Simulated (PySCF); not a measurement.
**Electron correlation in Au⁻ (gold, charge -1)**

[Xe] 4f14 5d10 6s2, closed-shell 1S. All numbers are calculated (PySCF 2.14, a scalar-relativistic core potential, in aug-cc-pwCVDZ-PP with ECP60MDF). Frozen: 5s2 5p6; 12 electrons correlated.

```
  level  correlation energy (mhartree)
   CCSD                        -376.52
    (T)                         -15.26
CCSD(T)                        -391.78
```

Diagnostics: T1 = 0.040, D1 = 0.1312, largest double amplitude 0.060.

Question: Is a single reference adequate?

Answer: Largely. T1 is above 0.03 while the doubles stay small, so the singles mainly relax the orbitals.
